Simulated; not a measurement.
Problem. Coulomb parameter of the 5d shell of the gold ion Au3+ in the model configuration [Xe] 4f14 5d6.5 6p1.5, as a second difference U = [E(n + 0.5) + E(n - 0.5) - 2 E(n)] / (0.5)^2 with all orbitals relaxed. "Bare": the charge of the atom changes with n. "Screened": the 6p shell takes up the change at fixed total charge, which measures U(5d,5d) + U(6p,6p) - 2 U(5d,6p). Method: scalar-relativistic Kohn-Sham, BLYP, spin-unpolarised, spherical densities, point nucleus; computed with a radial shooting solver on a logarithmic mesh with Libxc functionals. Estimate both.

Solution. U(bare) = 14.061 eV, U(screened by 6p) = 2.622 eV, against the Slater integral F0(5d,5d) = 17.727 eV with frozen orbitals.

Cost: 5 timed runs behind this took 0.12 to 0.13 s of wall time each (median 0.12 s), on one thread (processor not recorded).
